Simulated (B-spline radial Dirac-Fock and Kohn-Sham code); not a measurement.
The computed values come from a B-spline atomic structure program: multi-electron Dirac-Fock with separately optimised hole states, Breit and Lamb-shift corrections added in first order. Free atoms and ions in their tabulated ground configurations, energies from the vacuum level.

**Question.** Order these levels by binding energy, lowest first.
A. Sn²⁺ 3d3/2
B. Er²⁺ 4s
C. Mt⁴⁺ 4f7/2
D. Au⁶⁺ 4p1/2
E. Cd³⁺ 3d3/2
F. Ca⁷⁺ 2p1/2

**Answer.** E (456.9 eV), B (472.7 eV), F (501.1 eV), A (520.8 eV), D (750.3 eV), C (927.0 eV).

**Question.** Order these levels by binding energy, lowest first.
A. Nd²⁺ 3p3/2
B. Bk³⁺ 4p3/2
C. Rh⁴⁺ 3s
D. Ra²⁺ 4d5/2
E. V⁶⁺ 2p1/2
F. Re⁴⁺ 4p1/2

**Answer.** F (582.7 eV), D (629.1 eV), E (652.8 eV), C (698.6 eV), B (1290.6 eV), A (1318.9 eV).
